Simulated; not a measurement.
Reactions of CH6BBrOSi, SMILES `BO[SiH](C)Br`.

Program: an electronic-structure code. Geometries: PBE0-D4/def2-TZVP. ΔE: electronic, gas phase. CCSD(T)/CBS is the MP2 limit (def2-TZVPP, def2-QZVPP) plus CCSD(T) − MP2 in def2-TZVPP, frozen cores. This one scheme is used for every species. Functionals use def2-TZVPP. For Br, Ge outer-core shells are correlated without core-valence functions, which leaves a few kJ/mol of doubt a bond. Scalar relativity is left out up to krypton. Each species was taken in one conformer, which may not be the lowest.

| reaction | B2PLYP (eV) | ωB97M-V (eV) | CCSD(T)/CBS(def2) (eV) |
| --- | --- | --- | --- |
| `BO[SiH](C)Br` + HCl → `C[SiH](Cl)Br` + `BO` | -0.04 | -0.07 | -0.04 |
| `BO[SiH](C)Br` + H₂O → `C[SiH](O)Br` + `BO` | -0.10 | -0.09 | -0.03 |
| `BO[SiH](C)Br` + `Cl[CH2][GeH3]` → `C[SiH](Cl)Br` + `BO[CH2][GeH3]` | 0.25 | 0.23 | 0.27 |
| `BO[SiH](C)Br` + H–F → `C[SiH](F)Br` + `BO` | -0.54 | -0.51 | -0.45 |
| `BO[SiH](C)Br` + `[SH][GeH3]` → `B[S][GeH3]` + `C[SiH](O)Br` | 0.44 | 0.44 | 0.41 |
| `BO[SiH](C)Br` + NH₃ → `C[SiH](N)Br` + `BO` | 0.34 | 0.32 | 0.36 |
| `BO[SiH](C)Br` + `C[SiH](O)[SiH3]` → `C[SiH](C)Br` + `BO[SiH](O)[SiH3]` | -0.09 | -0.10 | -0.10 |
| `BO[SiH](C)Br` + `C=[CH][GeH3]` → `BO[SiH2]C` + `C=[C]([GeH3])Br` | 1.54 | 1.60 | 1.59 |
| `BO[SiH](C)Br` + `CC(=O)O` → `C[SiH](O)Br` + `BOC(C)=O` | 0.30 | 0.30 | 0.29 |
| `BO[SiH](C)Br` + `C=C(N)O` → `C=C(N)OC` + `BO[SiH2]Br` | 0.99 | 1.05 | 1.03 |

Largest T1 diagnostic: 0.015, for `BOC(C)=O`.

Wall-clock times of runs on species here (2 to 12 atoms): CCSD(T)/def2-QZVPP single point (5 runs), 0.75 to 37 s each on 2 threads; PBE0-D4/def2-TZVP vibrational analysis (21 runs), 0.8 s to 3.6 min each on 2 to 4 threads. They ran on various AMD EPYC, Arm Neoverse and Intel Xeon processors (where recorded). Some hosts were shared with other jobs. The program was a development build.
